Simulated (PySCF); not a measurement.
C3H9FSi2, SMILES F[SiH2]C1([SiH3])CC1. Atoms are numbered in the order given.

```xyz
15

F      2.1649     0.4668     0.8330
Si     0.9927    -0.6688     0.8734
C     -0.3746    -0.2001    -0.2764
Si    -1.1028     1.5114    -0.0938
C     -1.3131    -1.3427    -0.6471
C     -0.3663    -0.8090    -1.6695
H      0.5163    -0.7432     2.2812
H      1.5825    -1.9687     0.4446
H     -2.3202     1.6002    -0.9569
H     -1.4885     1.7652     1.3262
H     -0.1281     2.5564    -0.5182
H     -2.3797    -1.1176    -0.7521
H     -1.1121    -2.3364    -0.2290
H     -0.7772    -0.2117    -2.4908
H      0.4886    -1.4301    -1.9583
```
Charge 0, spin multiplicity 1.

The structure is a stationary point at ωB97X-D3(BJ)/def2-SVP. The structure was generated by enumeration, and PubChem lists no compound with its InChIKey, so it may never have been made. One conformer was computed; it need not be the lowest.

Level of theory: PySCF with B3LYP/def2-TZVP.

ESP charges are fitted to the potential on shells at 1.4 to 2.0 van der Waals radii. Atomic charges (e):

```tsv
atom	Löwdin	ESP fit	meta-Löwdin
F1	-0.03	-0.27	-0.51
Si2	0.24	0.48	0.97
C3	-0.43	-0.03	-0.48
Si4	0.30	0.17	0.52
C5	-0.21	-0.37	-0.20
C6	-0.21	-0.27	-0.20
H7	-0.04	-0.09	-0.12
H8	-0.04	-0.08	-0.13
H9	-0.04	-0.05	-0.10
H10	-0.04	-0.05	-0.10
H11	-0.04	-0.05	-0.10
H12	0.13	0.17	0.12
H13	0.13	0.15	0.11
H14	0.13	0.15	0.12
H15	0.13	0.14	0.12
```

Computed Mayer and Wiberg (Löwdin basis) orders of the bonds:
```tsv
bond	Mayer	Wiberg
F1–Si2	1.05	1.67
Si2–C3	1.00	1.08
C3–Si4	0.97	1.08
C3–C5	0.86	1.17
C3–C6	0.88	1.18
C5–C6	0.98	1.28
Si2–H7	0.94	0.93
Si2–H8	0.92	0.91
Si4–H9	0.94	0.93
Si4–H10	0.95	0.94
Si4–H11	0.95	0.95
C5–H12	0.95	0.87
C5–H13	0.95	0.86
C6–H14	0.96	0.86
C6–H15	0.95	0.86
```
